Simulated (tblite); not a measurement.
Problem. What does the GFN2-xTB structure of InChI=1S/C5H6ClFS/c1-3-5(6,7)4(2)8/h3H,1H2,2H3/t5-/m0/s1 look like in three dimensions?

Solution. 
```xyz
14
C5H6ClFS angstrom
C      2.5507    0.1095   -0.2989
C      1.4969    0.0381    0.4931
C      0.1669   -0.4685    0.0494
F      0.1392   -0.6940   -1.2957
Cl    -0.1074   -2.1027    0.8321
C     -1.0260    0.3554    0.4625
C     -2.2209    0.2456   -0.4089
S     -0.9924    1.2614    1.8053
H      3.4932    0.4799    0.0634
H      2.5084   -0.1946   -1.3315
H      1.5279    0.3365    1.5296
H     -2.4920   -0.8028   -0.5396
H     -3.0542    0.7960    0.0173
H     -1.9909    0.6398   -1.4003
```

Orientation and origin are arbitrary. Atoms count from 1 in this order. The 4 C–C bonds span 1.320 Å (C1=C2, drawn double) to 1.507 Å (C3–C6, drawn single), a spread of 0.187 Å. Of the pairs four or more bonds apart, S8···H11 is among the closest relative to their van der Waals radii: 2.70 Å, 90 % of the sum of Bondi's values.

Bonds between heavy atoms (Å): C1=C2 1.320, C2–C3 1.491, C3–F4 1.364, C3–Cl5 1.833, C3–C6 1.507, C6–C7 1.483, C6=S8 1.620.

Structure optimised with GFN2-xTB, isolated species.

Point group: C1 (no symmetry element, even within 0.4 Å). Its GFN2-xTB frequencies are all real (lowest 40 cm⁻¹). The numbers are those of one conformer (C1–C2–C3–F4 -7°, C2–C3–C6–C7 154°).

All values are computed, not measured.

Wall-clock times with 14 atoms in the input: GFN2-xTB harmonic vibrations run, 0.68 s; GFN2-xTB geometry optimisation, 0.72 s. They ran on one thread of Intel Xeon at 2.7 GHz. This isn't a like-for-like benchmark. The hosts were shared with other jobs, which can slow a run.
